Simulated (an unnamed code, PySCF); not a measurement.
C$_{2}$H$_{10}$GeO$_{2}$P$_{2}$ (SMILES C[O][Ge]([PH2])([PH2])[O]C), singlet, geometry from GFN2-xTB, with bond 13-5 at 2.4 times its length. Base run: CASSCF(2,3)/STO-3G in PySCF.

The PySCF input:
```python
from pyscf import gto, scf, mcscf
import numpy

mol = gto.M(
    atom='''
C    -0.935084   -1.590970    1.976934
O    -1.140509   -0.430574    1.214195
Ge   -0.126134    0.129118   -0.171959
P     0.859900   -1.838994   -1.064025
P    -1.552503    1.785910   -1.007202
O     1.258984    1.115374    0.471491
C     2.442254    0.586620    1.012362
H    -0.414213   -1.348703    2.906852
H    -0.346691   -2.338983    1.431195
H    -1.912189   -2.018326    2.213961
H    -0.334927   -2.194657   -1.673108
H     1.290998   -1.150881   -2.189393
H     1.053492    3.762982   -1.673028
H    -1.674969    2.285705    0.282446
H     2.342891    0.443041    2.091261
H     2.703889   -0.374601    0.553879
H     3.246394    1.299888    0.817369
''',
    basis='sto-3g',
    charge=0,
    spin=0,
    verbose=4,
)

mf = scf.RHF(mol)
mf.kernel()
mc = mcscf.CASSCF(mf, 3, 2)
mc.fix_spin_(ss=0.0)
mc.kernel()
occ = numpy.linalg.eigvalsh(mc.fcisolver.make_rdm1(mc.ci, mc.ncas, mc.nelecas))[::-1]
ss = mc.fcisolver.spin_square(mc.ci, mc.ncas, mc.nelecas)[0]
print('natural occupations', occ.round(4), ' <S^2>', round(ss, 4))
```

Programs used: unnamed code, PySCF; a row that names a program was run with it.

The base run was repeated with changes; each row names its change, and settings that it needs were set with it.

```
change                                                ΔE vs base (kcal/mol)  natural occupations  <S^2> of the state
----------------------------------------------------  ---------------------  -------------------  ------------------
base                                                                  0.000       1.13 0.87 0.00                0.00
start = MP2 natural orbitals                                          0.000       1.13 0.87 0.00                0.00
conv_tol = 1e-5                                                       0.000       1.13 0.87 0.00                0.00
code = unnamed; correction = SC-NEVPT2, all electrons                 -170.1                    -                   -
code = unnamed                                                         0.018                    -                   -
orbitals = fixed (CASCI); correction = SC-NEVPT2                     -170.6       1.14 0.86 0.00                0.00
correction = SC-NEVPT2                                               -170.2       1.13 0.87 0.00                0.00
state_average = 2 states                                               2.59                    -                   -
fix_spin_ = off                                                       0.000       1.13 0.87 0.00                0.00
active space = 6 electrons, 5 orbitals                                    …                    …                0.00
orbitals = fixed (CASCI)                                               2.29       1.14 0.86 0.00                0.00
```

Question: Some entries are withheld; supply them.

Answer: 
- active space = 6 electrons, 5 orbitals, ΔE vs base (kcal/mol): -8.71
- active space = 6 electrons, 5 orbitals, natural occupations: 2.00 1.97 1.13 0.87 0.03

Active orbitals are taken around the Fermi level unless the row says otherwise; CASSCF can end in different local minima, and two programs can end on different orbitals. State-averaged rows give the lowest state.

The unnamed code warned in this series: the state or the total is in doubt.
